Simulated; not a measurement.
Sm33+, configuration [Ar] 3d9 4s1 4f1 (not the ground configuration).

All-electron calculation, scalar-relativistic Kohn-Sham, exchange-only B88, spin-unpolarised, spherical densities, point nucleus. Program: a radial shooting solver on a logarithmic mesh with Libxc functionals.

Energy parts (eV):
total: -265910.76
kinetic: 285388.71
electron-nucleus: -605913.10
Hartree: 59683.66
exchange: -5070.04

Orbitals (lengths in bohr, moments of r in powers of bohr):
[
 {"orbital": "1s", "occ.": "2", "eigenvalue (eV)": "-48048.85", "<r^2>": "0.0007045", "<r>": "0.02274"},
 {"orbital": "2s", "occ.": "2", "eigenvalue (eV)": "-8957.776", "<r^2>": "0.01104", "<r>": "0.09674"},
 {"orbital": "2p", "occ.": "6", "eigenvalue (eV)": "-8140.215", "<r^2>": "0.008852", "<r>": "0.08519"},
 {"orbital": "3s", "occ.": "2", "eigenvalue (eV)": "-2902.778", "<r^2>": "0.07095", "<r>": "0.2494"},
 {"orbital": "3p", "occ.": "6", "eigenvalue (eV)": "-2646.669", "<r^2>": "0.07017", "<r>": "0.2464"},
 {"orbital": "3d", "occ.": "9", "eigenvalue (eV)": "-2313.260", "<r^2>": "0.05769", "<r>": "0.2223"},
 {"orbital": "4s", "occ.": "1", "eigenvalue (eV)": "-1375.269", "<r^2>": "0.2842", "<r>": "0.5031"},
 {"orbital": "4p", "occ.": "0", "eigenvalue (eV)": "-1278.084", "<r^2>": "0.2974", "<r>": "0.5131"},
 {"orbital": "4f", "occ.": "1", "eigenvalue (eV)": "-1023.865", "<r^2>": "0.2568", "<r>": "0.4778"},
 {"orbital": "5s", "occ.": "0", "eigenvalue (eV)": "-804.4304", "<r^2>": "0.8039", "<r>": "0.8480"}
]

The highest occupied level is 4f at -1023.9 eV. The configuration is held as typed, so some empty levels lie below it. The density falls to 0.001 e/bohr^3 at r = 1.16 bohr.

Run on one thread of a shared host, so times are rough (Arm Neoverse N1): 0.14 s of CPU time, 0.14 s wall, 14 iterations on 2476 mesh points.
